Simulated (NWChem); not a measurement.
System meant: AlH3OCl2; SMILES of its parts O.[Cl][AlH][Cl]

Here is an NWChem input.

```
start job
memory heap 200 mb stack 900 mb global 1100 mb
geometry units angstroms noautoz
  Al    -0.172078    -0.686330     0.000000
  H     -0.265596    -2.253864     0.000000
  Cl     0.391612     0.309966     1.807381
  Cl     0.391612     0.309966    -1.807381
  O     -2.017604     0.044509     0.000000
  H     -2.116550     0.612849     0.781687
  H     -2.116550     0.612849    -0.781687
end
basis spherical
  * library def2-svp
end
dft
  xc xpbe96 cpbe96
  iterations 4
  mulliken
end
task dft energy
```

End of the output:

```
    Atom       Charge   Shell Charges
 -----------   ------   -------------------------------------------------------
    1 Al  13    12.96   2.00  1.93  0.62  0.29  5.81  0.99  0.82  0.51
    2 H    1     1.14   0.63  0.50  0.01
    3 Cl  17    17.10   2.00  1.96  1.05  0.79  5.82  2.26  3.21  0.01
    4 Cl  17    17.10   2.00  1.96  1.05  0.79  5.82  2.26  3.21  0.01
    5 O    8     7.93   1.97  0.85  0.54  2.71  1.85  0.02
    6 H    1     0.89   0.54  0.17  0.17
    7 H    1     0.89   0.54  0.17  0.17

 center of mass
 --------------
 x =   0.08372526 y =   0.00364235 z =   0.00000000

 moments of inertia (a.u.)
 ------------------
         906.104492464633          -0.000000000000           0.000000000000
          -0.000000000000        1124.700145898613           0.000000000000
           0.000000000000           0.000000000000         390.315212178039

     Multipole analysis of the density
     ---------------------------------

     L   x y z        total         alpha         beta         nuclear
     -   - - -        -----         -----         ----         -------
     0   0 0 0     -0.000000    -29.000000    -29.000000     58.000000

     1   1 0 0     -1.447079     -0.723540     -0.723540     -0.000000
     1   0 1 0      0.836429      0.418214      0.418214     -0.000000
     1   0 0 1      0.000000      0.000000      0.000000      0.000000

     2   2 0 0    -29.353333    -96.596665    -96.596665    163.839998
     2   1 1 0     -4.306566      0.126729      0.126729     -4.560024
     2   1 0 1      0.000000      0.000000      0.000000      0.000000
     2   0 2 0    -33.045212    -43.235509    -43.235509     53.425807
     2   0 1 1      0.000000      0.000000      0.000000      0.000000
     2   0 0 2    -36.206225   -218.595797   -218.595797    400.985369

 ------------------------------------------------------------------------
 dft energy failed                                                                                  0
 ------------------------------------------------------------------------
 ------------------------------------------------------------------------
  current input line :
    20: task dft energy
 ------------------------------------------------------------------------
 ------------------------------------------------------------------------
 This type of error is most commonly associated with calculations not reaching convergence criteria
 ------------------------------------------------------------------------
 For more information see the NWChem manual at https://nwchemgit.github.io

0:dft energy failed:Received an Error in Communication
```

### Question
Can this run be used? If not, why, and what is the fix?

### Answer
The run did not converge; its last values are not results. Cause: the SCF was allowed too few iterations. This input runs:
```
start job
memory heap 200 mb stack 900 mb global 1100 mb
geometry units angstroms noautoz
  Al    -0.172078    -0.686330     0.000000
  H     -0.265596    -2.253864     0.000000
  Cl     0.391612     0.309966     1.807381
  Cl     0.391612     0.309966    -1.807381
  O     -2.017604     0.044509     0.000000
  H     -2.116550     0.612849     0.781687
  H     -2.116550     0.612849    -0.781687
end
basis spherical
  * library def2-svp
end
dft
  xc xpbe96 cpbe96
  iterations 150
  mulliken
end
task dft energy
```
It converges to -1238.99819 Ha (PBE/def2-SVP).
